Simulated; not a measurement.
A set of 12 reactions (β-hydride elimination), with CCSD(T)/CBS values in kJ/mol:

```tsv
reaction	ΔE
`CC[SiH2][SbH2]` → `[SiH3][SbH2]` + `C=C`	139.0
`C[NH][SnH2][SiH3]` → `[SiH3][SnH3]` + `C=N`	113.2
`B[NH][AlH][O]C` → `B[NH][AlH2]` + `C=O`	236.6
`CN[SiH2]F` → `F[SiH3]` + `C=N`	198.4
`C[O][Al]([NH2])[SiH3]` → `[NH2][AlH][SiH3]` + `C=O`	240.5
`CO[Si]1(F)CO1` → `F[SiH]1CO1` + `C=O`	214.5
`CO[Si](C)(N)Br` → `C[SiH](N)Br` + `C=O`	221.3
`CCBNC` → `BNC` + `C=C`	141.7
`CO[SiH](Cl)[GeH3]` → `Cl[SiH2][GeH3]` + `C=O`	200.8
`BOCC` → BH₃ + `CC=O`	240.9
`C[O][SnH2][F]` → `[F][SnH3]` + `C=O`	138.0
`C[O][GeH]([CH3])[SeH]` → `[CH3][GeH2][SeH]` + `C=O`	146.1
```

Program: an electronic-structure code. Geometries: PBE0-D4/def2-TZVP. ΔE: electronic, gas phase. CCSD(T)/CBS is the MP2 limit (def2-TZVPP, def2-QZVPP) plus CCSD(T) − MP2 in def2-TZVPP, frozen cores. This one scheme is used for every species. Functionals use def2-TZVPP. B3LYP here is the variant with VWN-RPA as its local correlation; programs differ in this. Elements past krypton have def2 core potentials. For Br, Ge, Sb, Se, Sn outer-core shells are correlated without core-valence functions, which leaves a few kJ/mol of doubt a bond. Scalar relativity is left out up to krypton. Each species was taken in one conformer, which may not be the lowest.

Give the mean, mean absolute and largest difference (level minus CCSD(T)/CBS, kJ/mol) for: PBE-D4, r2SCAN-D4, PBE0-D4, B3LYP-D4, r2SCAN, B3LYP, MP2/def2-TZVPP, SCS-MP2/def2-TZVPP, CCSD/def2-TZVPP, HF/def2-QZVPP, MP2/def2-QZVPP, SCS-MP2/def2-QZVPP, HF/CBS(def2), MP2/CBS(def2). (Best estimate.)

The calculation gave: 
| level | mean | mean absolute | largest |
| --- | --- | --- | --- |
| PBE-D4 | -3.2 | 6.3 | -12.5 |
| r2SCAN-D4 | 5.6 | 5.8 | 11.9 |
| PBE0-D4 | 8.2 | 8.5 | 19.9 |
| B3LYP-D4 | -8.1 | 8.1 | -13.8 |
| r2SCAN | 3.1 | 3.9 | 9.7 |
| B3LYP | -22.0 | 22.0 | -26.1 |
| MP2/def2-TZVPP | 4.6 | 5.0 | 11.2 |
| SCS-MP2/def2-TZVPP | -8.3 | 8.3 | -13.2 |
| CCSD/def2-TZVPP | -7.1 | 7.1 | -14.6 |
| HF/def2-QZVPP | -29.0 | 29.0 | -40.0 |
| MP2/def2-QZVPP | 8.5 | 8.5 | 13.0 |
| SCS-MP2/def2-QZVPP | -4.7 | 4.7 | -8.3 |
| HF/CBS(def2) | -28.9 | 28.9 | -39.9 |
| MP2/CBS(def2) | 11.1 | 11.1 | 15.7 |

The largest T1 diagnostic in the set is 0.015, for `C=O` (customary mark 0.02).

CCSD(T)/CBS is a level of theory with its own doubt, and the functionals carry their triple-zeta basis error, so these figures describe this set and don't rank the functionals.

Wall-clock times of runs on species here (4 to 15 atoms): PBE-D4/def2-TZVPP single point (28 runs), 0.4 to 12 s each on 2 to 4 threads, plus one NVIDIA H100 GPU for 2 of the runs; r2SCAN-D4/def2-TZVPP single point (28 runs), 0.75 to 14 s each on 2 to 4 threads, plus one NVIDIA H100 GPU for 2 of the runs; MP2/def2-QZVPP single point (21 runs), 3.6 to 32 s each on 2 to 4 threads, plus one NVIDIA H100 GPU for 3 of the runs; PBE0-D4/def2-TZVP vibrational analysis (19 runs), 3.5 s to 3.2 min each on 2 to 4 threads. They ran on various AMD EPYC, Arm Neoverse and Intel Xeon processors (where recorded). Some hosts and some GPUs were shared, and the program was a development build.
